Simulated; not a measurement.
[FeCp(C5H4CCH)]+ (C₁₂H₁₀Fe⁺), relaxed as a sextet with UKS PBE-D4/def2-SVP, starting from the PBE-D4/def2-SVP geometry of the charge +1 doublet. Force threshold 0.03 eV/Å.

At PBE-D4/def2-SVP a doublet of charge 1 lies 2.08 eV below the sextet, each at its own geometry.

Start:

```xyz
23

Fe    0.2687   -0.2726    0.1835
C    -1.4203   -0.8412    1.2255
C    -0.2710   -1.1324    2.0367
C     0.5517   -2.0615    1.3254
C    -0.0746   -2.3464    0.0706
C    -1.2991   -1.5960    0.0026
H    -2.2425   -0.1641    1.4908
H    -0.0492   -0.6995    3.0209
H     1.5221   -2.4494    1.6623
H     0.3214   -3.0086   -0.7103
H    -2.0146   -1.6014   -0.8298
C    -0.0015    1.5469   -0.9370
C    -1.2384    2.0934   -1.3549
C    -2.2918    2.5925   -1.7351
C     0.7929    0.5800   -1.6602
C     1.9524    0.2746   -0.8730
C     1.8670    1.0204    0.3556
C     0.6553    1.7868    0.3276
H    -3.2164    3.0459   -2.0754
H     0.5428    0.1731   -2.6479
H     2.7631   -0.4060   -1.1632
H     2.6004    1.0106    1.1720
H     0.2819    2.4551    1.1135
```

```tsv
step	energy (eV)	largest force component (eV/Å)	SCF passes
1	-46948.6707	1.405	57
2	-46949.5612	0.698	42
3	-46949.9930	0.706	45
4	-46950.1634	0.696	38
5	-46950.2167	1.040	38
6	-46950.2502	0.287	30
7	-46950.2587	0.098	33
8	-46950.2641	0.103	31
9	-46950.2713	0.105	34
10	-46950.2763	0.203	38
11 (rejected)	-46950.2264	2.927	38
12	-46950.2987	0.123	35
13	-46950.3047	0.233	34
14	-46950.3093	0.342	36
15	-46950.3194	0.095	30
16	-46950.3240	0.078	32
17	-46950.3269	0.073	31
18	-46950.3282	0.058	31
19	-46950.3291	0.026	27
```

Force components are those of the run's own axes.

End:

| atom | x (Å) | y (Å) | z (Å) |
| --- | --- | --- | --- |
| Fe1 | 0.031 | 0.094 | 0.644 |
| C2 | -1.607 | -1.216 | 1.340 |
| C3 | -0.445 | -1.437 | 2.164 |
| C4 | 0.552 | -2.083 | 1.357 |
| C5 | 0.007 | -2.267 | 0.050 |
| C6 | -1.318 | -1.730 | 0.032 |
| H7 | -2.558 | -0.776 | 1.671 |
| H8 | -0.356 | -1.191 | 3.232 |
| H9 | 1.551 | -2.391 | 1.693 |
| H10 | 0.526 | -2.721 | -0.804 |
| H11 | -1.999 | -1.713 | -0.830 |
| C12 | 0.083 | 1.664 | -1.040 |
| C13 | -1.144 | 2.226 | -1.446 |
| C14 | -2.212 | 2.720 | -1.805 |
| C15 | 0.751 | 0.533 | -1.642 |
| C16 | 1.930 | 0.264 | -0.895 |
| C17 | 2.005 | 1.196 | 0.189 |
| C18 | 0.856 | 2.047 | 0.135 |
| H19 | -3.150 | 3.159 | -2.129 |
| H20 | 0.394 | -0.009 | -2.526 |
| H21 | 2.654 | -0.533 | -1.104 |
| H22 | 2.808 | 1.255 | 0.936 |
| H23 | 0.643 | 2.911 | 0.779 |

By distances, no bond broke or formed. The bond that changes most is Fe1–C16, from 2.06 to 2.45 Å (atoms count from 1).

No frequencies were taken in this run, so the end may be a saddle point.

Run time 45 s (2 threads of AMD EPYC 7R13 on a shared host and a share (18 GiB) of an NVIDIA H100 80GB HBM3), peak host memory 0.96 GiB.
